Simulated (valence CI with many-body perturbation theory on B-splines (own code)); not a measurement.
## E1 transitions of Fl⁴⁹⁺

Computed by configuration interaction combined with many-body perturbation theory (CI+MBPT): five valence electrons over a frozen Dirac-Fock core [Kr] 4d10 4f14, a basis of 11 s, 11 p, 10 d, 8 f, 5 g, 2 h functions for each j, with the one-electron correlation potential Σ1 (screened to all orders), the two-electron term Σ2, the three-electron term Σ3, Breit, model QED; selected single and double excitations, second order for the rest, scaled by the run's own slope (own B-spline code, finite nucleus).

The last digits are not significant, and no measured levels were compared; by estimate large intervals hold to a few tenths of a per cent, small ones and those within an open d or f shell to about a per cent. The list stops below the first excitations out of the core. The start configuration was taken from a lighter ion of the sequence.

Lines 1 to 7 of 7 in falling wavelength, among levels below 392.20 eV, chosen from the strongest by gf and those to the six lowest levels. Wavelengths and rates use the calculated energies. Electric multipoles are in the length gauge with retardation, E1 and E2 with the static RPA response of the core. Weak lines are less certain than strong ones. Lines between different terms over intervals too small for the method are left out, as are lines whose strength nearly cancels.

Levels are named by their leading jj configuration (3d3/2^4 stands for four electrons in 3d with j = 3/2), which in mixed levels can hold well under half, so a name can repeat and another be missing.

```
λ vac (nm)                       Upper                       Lower   A (s⁻¹)  S (a.u.)
     18.99  (5s^2 5p1/2 5p3/2^2) J=3/2  (5s^2 5p1/2^2 5d5/2) J=5/2  6.98e+05  9.44e-06
     17.79  (5s^2 5p1/2 5p3/2^2) J=5/2  (5s^2 5p1/2^2 5d5/2) J=5/2  2.88e+06  4.80e-05
     10.20  (5s^2 5p1/2 5p3/2^2) J=3/2  (5s^2 5p1/2^2 5d3/2) J=3/2  9.72e+04  2.03e-07
     9.841  (5s^2 5p1/2 5p3/2^2) J=5/2  (5s^2 5p1/2^2 5d3/2) J=3/2  3.22e+06  9.08e-06
     9.366  (5s^2 5p1/2 5p3/2^2) J=1/2  (5s^2 5p1/2^2 5d3/2) J=3/2  1.20e+07  9.73e-06
     7.020  (5s^2 5p1/2^2 5d3/2) J=3/2  (5s^2 5p1/2^2 5p3/2) J=3/2  6.38e+10  4.36e-02
     5.323  (5s^2 5p1/2^2 5d5/2) J=5/2  (5s^2 5p1/2^2 5p3/2) J=3/2  9.46e+11  4.22e-01
```

Cost: the calculation behind this needed 2.2 min on one thread of AMD EPYC 7R43 (Zen 3). The host was shared, so the time is rough.
